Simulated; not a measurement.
Rh, 45 electrons, occupied as [Kr] 4d8 5s1. All-electron calculation, Dirac Kohn-Sham, BLYP, spin-unpolarised, spherical densities, finite nucleus; open shells fill j = l - 1/2 first; Fermi nuclear charge, rms radius 4.4945 fm. Program: a radial shooting solver on a logarithmic mesh with Libxc functionals.

Unscreened Slater integrals over Kohn-Sham orbitals (eV). Large and small components are both included. Empty in this configuration: 5p1/2.

| integral | value |
|---|---|
| F0(5s1/2,5s1/2) | 7.4515 |
| F0(5s1/2,4d5/2) | 9.1916 |
| G2(5s1/2,4d5/2) | 1.7417 |
| F0(5s1/2,4d3/2) | 9.2174 |
| G2(5s1/2,4d3/2) | 1.6817 |
| F0(5s1/2,4p3/2) | 9.6124 |
| G1(5s1/2,4p3/2) | 0.50907 |
| F0(5s1/2,5p1/2) | 5.7129 |
| G1(5s1/2,5p1/2) | 3.2181 |
| F0(4d5/2,4d5/2) | 15.555 |
| F2(4d5/2,4d5/2) | 7.4818 |
| F4(4d5/2,4d5/2) | 4.8071 |
| F0(4d5/2,4d3/2) | 15.686 |
| F2(4d5/2,4d3/2) | 7.5520 |
| G2(4d5/2,4d3/2) | 7.5488 |
| G4(4d5/2,4d3/2) | 4.8529 |
| F0(4d5/2,4p3/2) | 18.211 |
| F2(4d5/2,4p3/2) | 8.6181 |
| G1(4d5/2,4p3/2) | 10.689 |
| G3(4d5/2,4p3/2) | 6.4720 |
| F0(4d5/2,5p1/2) | 6.3489 |
| G3(4d5/2,5p1/2) | 0.52922 |
| F0(4d3/2,4d3/2) | 15.820 |
| F2(4d3/2,4d3/2) | 7.6255 |
| F0(4d3/2,4p3/2) | 18.407 |
| F2(4d3/2,4p3/2) | 8.7646 |
| G1(4d3/2,4p3/2) | 10.913 |
| G3(4d3/2,4p3/2) | 6.6109 |
| F0(4d3/2,5p1/2) | 6.3577 |
| G1(4d3/2,5p1/2) | 0.70539 |
| F0(4p3/2,4p3/2) | 22.453 |
| F2(4p3/2,4p3/2) | 11.740 |
| F0(4p3/2,5p1/2) | 6.4869 |
| G2(4p3/2,5p1/2) | 0.16736 |
| F0(5p1/2,5p1/2) | 4.7919 |

Time and hardware: the run behind this took 0.17 s of wall time on one thread (processor not recorded).
